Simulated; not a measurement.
Geometry (Å), basis def2-TZVP:
```xyz
2

Ge     0.00000     0.00000    -1.59328
I      0.00000     0.00000     0.96198
```

Output of a run of the program:

```
WARN dft: RAYON_NUM_THREADS=1 ignored (pool sized by the plan → 1); use --threads N
Functional definition: SVWN5
integrals: 0.03 GiB planned
725 factors; their error is unknown
mean field: 0.27 GiB planned
mean field evaluation 1: about -64522.1140 eV, gradient 1.6e1 eV
mean field evaluation 2: about -64521.0315 eV, gradient 2.3e1 eV
mean field evaluation 4: about -64522.5137 eV, gradient 2.9e0 eV
mean field evaluation 8: about -64522.5484 eV, gradient 1.7e0 eV
mean field evaluation 16: about -64522.5596 eV, gradient 9.6e-6 eV
mean field evaluation 32: about -64517.8156 eV, gradient 1.0e-3 eV
mean field -64522.55962556 eV, -2371.1603312777 hartree, gradient 9.6e-6 eV, S^2 0.752401; 5 other end points of the search recorded, 0 dependent functions left out
the calculation of the forces begins
reference -64522.55964929 eV, -2371.1603321495 hartree; 29, 28 occupied and 69, 70 virtual orbitals, 725 factors
relax step   1: F+E_penalty+E_count = -64522.55962556 eV  Δ(F+E_penalty+E_count) = +0.000e0 eV  max|allowed force component| = 5.306e-1 eV/Å  Δτ_max = 0.0000 Å  (143 SCF iters, accepted)
these checks for a lower state are left out or cut short: starts, cluster_reference, orbital_swaps, neighbouring_geometries, increment
integrals: 0.03 GiB planned
725 factors; their error is unknown
mean field: 0.27 GiB planned
mean field evaluation 64: about -64522.5722 eV, gradient 2.5e-5 eV
mean field -64522.57216614 eV, -2371.1607921354 hartree, gradient 2.5e-5 eV, S^2 0.752090; 0 other end points of the search recorded, 0 dependent functions left out
the calculation of the forces begins
reference -64522.57218968 eV, -2371.1607930004 hartree; 29, 28 occupied and 69, 70 virtual orbitals, 725 factors
relax step   2: F+E_penalty+E_count = -64522.57216614 eV  Δ(F+E_penalty+E_count) = -1.254e-2 eV  max|allowed force component| = 2.468e-1 eV/Å  Δτ_max = 0.0388 Å  (30 SCF iters, accepted)
these checks for a lower state are left out or cut short: starts, cluster_reference, orbital_swaps, neighbouring_geometries, increment
integrals: 0.03 GiB planned
725 factors; their error is unknown
mean field: 0.27 GiB planned
mean field -64522.57483507 eV, -2371.1608902168 hartree, gradient 2.3e-5 eV, S^2 0.752181; 0 other end points of the search recorded, 0 dependent functions left out
the calculation of the forces begins
reference -64522.57485867 eV, -2371.1608910840 hartree; 29, 28 occupied and 69, 70 virtual orbitals, 725 factors
relax step   3: F+E_penalty+E_count = -64522.57483507 eV  Δ(F+E_penalty+E_count) = -2.669e-3 eV  max|allowed force component| = 2.591e-2 eV/Å  Δτ_max = 0.0123 Å  (30 SCF iters, accepted)
these checks for a lower state are left out or cut short: starts, cluster_reference, orbital_swaps, neighbouring_geometries, increment
integrals: 0.03 GiB planned
725 factors; their error is unknown
mean field: 0.27 GiB planned
mean field -64522.57486671 eV, -2371.1608913795 hartree, gradient 1.5e-5 eV, S^2 0.752171; 0 other end points of the search recorded, 0 dependent functions left out
the calculation of the forces begins
reference -64522.57489030 eV, -2371.1608922465 hartree; 29, 28 occupied and 69, 70 virtual orbitals, 725 factors
relax step   4: F+E_penalty+E_count = -64522.57486671 eV  Δ(F+E_penalty+E_count) = -3.164e-5 eV  max|allowed force component| = 1.346e-3 eV/Å  Δτ_max = 0.0013 Å  (24 SCF iters, accepted)
integrals: 0.03 GiB planned
725 factors; their error is unknown
mean field: 0.27 GiB planned
mean field evaluation 96: about -64522.5890 eV, gradient 4.8e-1 eV
mean field -64522.57486671 eV, -2371.1608913795 hartree, gradient 1.5e-5 eV, S^2 0.752171; 3 other end points of the search recorded, 0 dependent functions left out
the calculation of the forces begins
reference -64522.57489030 eV, -2371.1608922465 hartree; 29, 28 occupied and 69, 70 virtual orbitals, 725 factors
Total energy: -64522.57489030 eV, -2371.1608922465 hartree
Atom 0 at     0.000000    -0.000000    -1.565503 Å, force    -0.000000    -0.000000    -0.001346 eV/Å
Atom 1 at    -0.000000     0.000000     0.934204 Å, force     0.000000    -0.000000     0.001346 eV/Å
Dipole moment:    -0.000000    -0.000000    -0.180126 e Å
```

### Question
Write an input that produces this run.

### Answer
One answer among several that fit: 
Input:
```yaml
crystal:
  periodic: [false, false, false]
  atoms:
    - {symbol: Ge, position_ang: [-0.00000000, -0.00000000, -1.59327959]}
    - {symbol: I, position_ang: [0.00000000, 0.00000000, 0.96198013]}
basis:
  gaussian:
    orbitals: def2-TZVP
hamiltonian:
  xc: {name: SVWN5}
magnetization: {spin_polarized: true, initial_magnetization: 1}
relax: {f_tol: 0.003, max_steps: 100}
```
